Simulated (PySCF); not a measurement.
In(H)2(OH)(NH3) (H6InNO), SMILES N.[OH][InH2] (of its parts, which are bonded in the computed structure), neutral, multiplicity 1. Atoms are numbered in the order given.

```xyz
9

In    -0.3404    -0.1433     0.2928
H      0.2411    -1.0834     1.6285
H     -1.9048    -0.1147    -0.4397
O      0.7210     1.5922    -0.0502
H      1.1238     1.9923     0.7261
N      1.0720    -0.6677    -1.5150
H      0.6735    -0.7704    -2.4464
H      1.8189    -1.3502    -1.4019
H      1.4568     0.2844    -1.4080
```

Coordinates come from a PBE0-D3(BJ)/def2-SVP optimisation. The def2 effective core potentials stand for the cores of In; spin–orbit coupling is left out.

All values below come from PBE0-D3(BJ)/def2-SVP (PySCF 2.14.0).

Frequencies are harmonic and unscaled.

Estimate the vibrational spectrum. (An estimate is asked for; the answer gives what the named calculation found.)


```
mode  ν (cm⁻¹)  IR (km/mol)  Raman (Å⁴/amu)  depolarisation  moving atoms (share of kinetic energy)
----  --------  -----------  --------------  --------------  --------------------------------------
1          140         67.7             0.4            0.64                  O 43 %, H 33 %, N 19 %
2          206         23.4             3.4            0.72                           H 78 %, N 9 %
3          254          2.6             0.6            0.70                                  H 93 %
4          293          8.4            10.9            0.74                          H 80 %, N 15 %
5          313         25.3             3.9            0.65                  N 49 %, H 40 %, In 9 %
6          398         38.2            16.9            0.73                                  H 93 %
7          539        140.9             4.8            0.02                 O 67 %, H 19 %, In 11 %
8          564         90.4             8.5            0.70                                  H 89 %
9          575         70.3             7.9            0.71                           H 88 %, N 9 %
10         595         85.9            18.8            0.72                          H 88 %, O 10 %
11         671        162.7             1.8            0.54                          H 84 %, N 14 %
12         741         84.6             2.1            0.74                           H 91 %, O 8 %
13        1126        216.7             1.4            0.74                          H 85 %, N 15 %
14        1597         16.0            10.7            0.73                                  H 95 %
15        1653         13.8             5.5            0.72                                  H 95 %
16        1777        245.5           145.1            0.24                                  H 99 %
17        1800        173.8           192.5            0.19                                  H 99 %
18        3365         88.9            74.1            0.06                                  H 96 %
19        3590         60.5            72.1            0.17                                  H 94 %
20        3661         37.4            58.7            0.75                           H 92 %, N 8 %
21        3921         29.5           131.4            0.26                                  H 94 %
```
